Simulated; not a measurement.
Results of a calculation; reference values are marked as such.
Np II, configuration [Rn] 5f4 6d1 7s1. Code: a radial shooting solver on a logarithmic mesh with Libxc functionals. Model: scalar-relativistic Kohn-Sham, PBE, spin-unpolarised, spherical densities, point nucleus.

Radial electron density D(r) = 4 pi r^2 rho(r):

```
   r/bohr * D(r) (the largest magnitude, 181, reaches the edge; | marks zero)
 0.001393 |          *
 0.001918 |               *
 0.002621 |                     *
 0.003609 |                            *
  0.00497 |                                  *
  0.00679 |                                       *
 0.009351 |                                        *
  0.01288 |                                     *
  0.01759 |                                   *
  0.02423 |                                        *
   0.0331 |                                                   *
  0.04558 |                                                      *
  0.06277 |                                             *
  0.08575 |                                             *
   0.1181 |                                                     *
   0.1626 |                                       *
   0.2222 |                                 *
    0.306 |                                     *
   0.4214 |                     *
   0.5756 |            *
   0.7927 |         *
    1.092 |    *
    1.491 |  *
    2.054 | *
    2.828 |*
    3.864 *
    5.321 *
    7.328 *
    10.01 *
```

D(r) has 4 maxima, at r = 0.00836, 0.0417, 0.116, 0.287 bohr, and minima at 0.0170, 0.0737, 0.205 bohr, inside which lie 1.84, 10.84, 30.09 electrons.

The run behind this took 0.2 s (wall time) on one thread (processor not recorded).
